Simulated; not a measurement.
The gradient vanishes at this geometry of SiI4.

```xyz
5

I      2.1833    -0.9940     0.4411
Si    -0.0001     0.0000     0.0000
I     -1.4105    -1.6179    -1.1589
I     -1.0489     0.6285     2.1107
I      0.2760     1.9833    -1.3929
```
Charge 0, spin multiplicity 1.

**Question.** Minimum or saddle, according to r2SCAN/def2-TZVP with def2 ECPs, unrestricted?

**Answer.** Minimum. Vibrational wavenumbers (cm⁻¹): 59, 59, 92, 92, 92, 167, 402, 402, 402. No other multiplicity that converged ends lower. At this point <S²> = 0.00. Spin–orbit coupling is left out, which matters for heavy atoms.
